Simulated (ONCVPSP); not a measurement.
**Logarithmic derivatives: hydrogen, ONCV**

H (Z = 1), optimised norm-conserving Vanderbilt (ONCV), made with ONCVPSP 4.0.1 (PBEsol, scalar-relativistic). Core none, reference 1s1. Waves: 1s: rc 1.35 bohr, ncon 4, nbas 8, qcut 6.1 1/bohr, 2 projectors, debl 0.9 Ha; p scattering state at 0.29 Ha: rc 1.15 bohr, ncon 3, nbas 7, qcut 8.2 1/bohr, 2 projectors, debl 2.4 Ha. Local part: polynomial inside 1.10 bohr (lpopt 3, dvloc0 0 Ha). Core correction: none.

The phase is arctan(r·R′/R) of the radial function R(r), unwrapped; energies in Ha, scanned from -2 to 5 Ha. A pole is an energy at which the radial function vanishes at the test radius. The pseudo phase is shifted by a multiple of π to meet the all-electron one at the reference energy, and phase errors are pseudo minus all-electron; the curves can meet again beyond the range given. Levels narrower than the energy grid can be missing from the lists of poles.

```csv
channel,radius (bohr),reference energy (Ha),"poles, all-electron","poles, pseudo",unbroken range about the reference energy with phases within 0.05 rad,phase error 1 Ha above the reference energy (rad)
s,1.37,-0.23,1.02,1.02,the whole range,+0.000
p,1.16,0.29,none,none,the whole range,-0.000
```

Phases in the s channel:

```json
{"E (Ha)": "-1.98", "all-electron": "0.891", "pseudo": "0.891"}
{"E (Ha)": "-1.80", "all-electron": "0.823", "pseudo": "0.823"}
{"E (Ha)": "-1.62", "all-electron": "0.737", "pseudo": "0.737"}
{"E (Ha)": "-1.44", "all-electron": "0.625", "pseudo": "0.625"}
{"E (Ha)": "-1.26", "all-electron": "0.479", "pseudo": "0.480"}
{"E (Ha)": "-1.08", "all-electron": "0.289", "pseudo": "0.289"}
{"E (Ha)": "-0.90", "all-electron": "0.048", "pseudo": "0.048"}
{"E (Ha)": "-0.72", "all-electron": "-0.232", "pseudo": "-0.231"}
{"E (Ha)": "-0.54", "all-electron": "-0.514", "pseudo": "-0.514"}
{"E (Ha)": "-0.36", "all-electron": "-0.763", "pseudo": "-0.763"}
{"E (Ha)": "-0.18", "all-electron": "-0.963", "pseudo": "-0.963"}
{"E (Ha)": "0.00", "all-electron": "-1.118", "pseudo": "-1.118"}
{"E (Ha)": "0.18", "all-electron": "-1.238", "pseudo": "-1.238"}
{"E (Ha)": "0.36", "all-electron": "-1.333", "pseudo": "-1.333"}
{"E (Ha)": "0.54", "all-electron": "-1.411", "pseudo": "-1.411"}
{"E (Ha)": "0.72", "all-electron": "-1.477", "pseudo": "-1.477"}
{"E (Ha)": "0.90", "all-electron": "-1.535", "pseudo": "-1.535"}
{"E (Ha)": "1.08", "all-electron": "-1.587", "pseudo": "-1.587"}
{"E (Ha)": "1.26", "all-electron": "-1.636", "pseudo": "-1.636"}
{"E (Ha)": "1.44", "all-electron": "-1.684", "pseudo": "-1.684"}
{"E (Ha)": "1.62", "all-electron": "-1.731", "pseudo": "-1.731"}
{"E (Ha)": "1.80", "all-electron": "-1.781", "pseudo": "-1.781"}
{"E (Ha)": "1.98", "all-electron": "-1.835", "pseudo": "-1.835"}
{"E (Ha)": "2.16", "all-electron": "-1.896", "pseudo": "-1.896"}
{"E (Ha)": "2.34", "all-electron": "-1.966", "pseudo": "-1.966"}
{"E (Ha)": "2.52", "all-electron": "-2.051", "pseudo": "-2.051"}
{"E (Ha)": "2.70", "all-electron": "-2.158", "pseudo": "-2.157"}
{"E (Ha)": "2.88", "all-electron": "-2.295", "pseudo": "-2.293"}
{"E (Ha)": "3.06", "all-electron": "-2.475", "pseudo": "-2.473"}
{"E (Ha)": "3.24", "all-electron": "-2.710", "pseudo": "-2.706"}
{"E (Ha)": "3.42", "all-electron": "-2.996", "pseudo": "-2.990"}
{"E (Ha)": "3.60", "all-electron": "-3.301", "pseudo": "-3.294"}
{"E (Ha)": "3.78", "all-electron": "-3.577", "pseudo": "-3.570"}
{"E (Ha)": "3.96", "all-electron": "-3.799", "pseudo": "-3.793"}
{"E (Ha)": "4.14", "all-electron": "-3.967", "pseudo": "-3.961"}
{"E (Ha)": "4.32", "all-electron": "-4.093", "pseudo": "-4.088"}
{"E (Ha)": "4.50", "all-electron": "-4.189", "pseudo": "-4.185"}
{"E (Ha)": "4.68", "all-electron": "-4.264", "pseudo": "-4.260"}
{"E (Ha)": "4.86", "all-electron": "-4.324", "pseudo": "-4.320"}
```

Cost: the ONCVPSP run behind this took 1.1 s on one thread (processor not recorded).
